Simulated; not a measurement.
An input meant for (Me2Al-mu-H)2 (C4H14Al2) (charge 0, singlet).

```yaml
crystal:
  periodic: [false, false, false]
  atoms:
    - {symbol: Al, position_ang: [1.156671, 0.373273, 0.483839]}
    - {symbol: Al, position_ang: [-1.157219, -0.372868, -0.483147]}
    - {symbol: C, position_ang: [1.777860, 2.154383, -0.033623]}
    - {symbol: C, position_ang: [2.067604, -0.914894, 1.640151]}
    - {symbol: C, position_ang: [-2.068096, 0.915162, -1.639613]}
    - {symbol: C, position_ang: [-1.777250, -2.154853, 0.032895]}
    - {symbol: H, position_ang: [0.533406, -0.454235, -0.926195]}
    - {symbol: H, position_ang: [-0.533941, 0.455060, 0.926551]}
    - {symbol: H, position_ang: [1.928227, 2.797691, 0.849553]}
    - {symbol: H, position_ang: [2.745171, 2.102425, -0.560997]}
    - {symbol: H, position_ang: [1.066220, 2.668616, -0.699280]}
    - {symbol: H, position_ang: [3.055764, -1.188260, 1.233590]}
    - {symbol: H, position_ang: [2.239115, -0.497215, 2.646436]}
    - {symbol: H, position_ang: [1.492037, -1.846346, 1.763092]}
    - {symbol: H, position_ang: [-1.488568, 1.843563, -1.769449]}
    - {symbol: H, position_ang: [-2.247772, 0.494272, -2.643484]}
    - {symbol: H, position_ang: [-3.052754, 1.194975, -1.228013]}
    - {symbol: H, position_ang: [-1.065945, -2.667984, 0.699781]}
    - {symbol: H, position_ang: [-2.745574, -2.104418, 0.558532]}
    - {symbol: H, position_ang: [-1.924955, -2.798338, -0.850619]}
basis:
  gaussian: {orbitals: "6-31++G**", nuclear_model: gaussian}
magnetization: {spin_polarized: true, initial_magnetization: 1}
hamiltonian: {xc: {name: rPW86-PBE}, dispersion: rvv10}
scf: {omitted_lower_state_checks: [starts]}
output: {forces: true}
```

```sh
$ dft run in.yaml --threads 4 --pin off --events-out ev --progress --plain --max-ram 4787MiB
```

Q: Predict how the program answers.

A: The input was rejected before any iteration. The number of unpaired electrons doesn't fit the electron count.
```
Error: a molecule whose nuclei and cores have a total charge of 64 cannot have a net charge of 0 together with 1 unpaired electrons
```

Timing: the run behind this (20 atoms in its input) lasted 0.05 s of wall time on 4 threads of Arm Neoverse V2. The host was shared with other jobs. The program was a development build.
